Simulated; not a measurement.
Reactions of CH2FNOSi (`O=C=N[SiH2]F`).

Calculated with an electronic-structure code (gas phase, PBE0-D4/def2-TZVP geometries, no zero-point term in ΔE). CBS: MP2 limit from def2 TZ/QZ plus the TZ coupled-cluster correction, frozen cores. This one scheme is used for every species. Functionals use def2-TZVPP. For Se outer-core shells are correlated without core-valence functions, which leaves a few kJ/mol of doubt a bond. Scalar relativity is left out up to krypton. One conformer a species, not always the lowest.

```
                                                       reaction  ωB97X-V (kJ/mol)
                  `O=C=N[SiH2]F` + `BN` → `BN[SiH2]F` + `N=C=O`                45
        `O=C=N[SiH2]F` + `CC(=O)O` → `CC(=O)O[SiH2]F` + `N=C=O`                 6
`O=C=N[SiH2]F` + `CO[SiH](F)S` → `CO[SiH](F)S[SiH2]F` + `N=C=O`                30
      `O=C=N[SiH2]F` + `O[SiH2]S` → `O[SiH2]S[SiH2]F` + `N=C=O`                33
            `O=C=N[SiH2]F` + `FBBCl` → `O=C=N[SiH2]Cl` + `FBBF`                 5
               `O=C=N[SiH2]F` + H₂Se → `F[SiH2][SeH]` + `N=C=O`                37
      `O=C=N[SiH2]F` + `C[SiH2]C` → `C[SiH2]C[SiH2]F` + `N=C=O`                88
```

(1) Give the CCSD(T)/CBS values in the same order. (An estimate is asked.)

Largest T1 diagnostic: 0.018, for `N=C=O`.

Answers

(1) The program gave: 43, 3, 29, 32, 9, 35, 88 kJ/mol.

Wall times of runs on species here (3 to 14 atoms): PBE0-D4/def2-TZVPP single point (17 runs), 0.56 to 5.5 s each on 2 to 4 threads, plus one NVIDIA H100 GPU for one of the runs; PBE0-D4/def2-TZVP vibrational analysis (15 runs), 4.5 s to 4.9 min each on 2 to 4 threads. They ran on various AMD EPYC, Arm Neoverse and Intel Xeon processors (where recorded). Some hosts and some GPUs were shared, and the program was a development build.
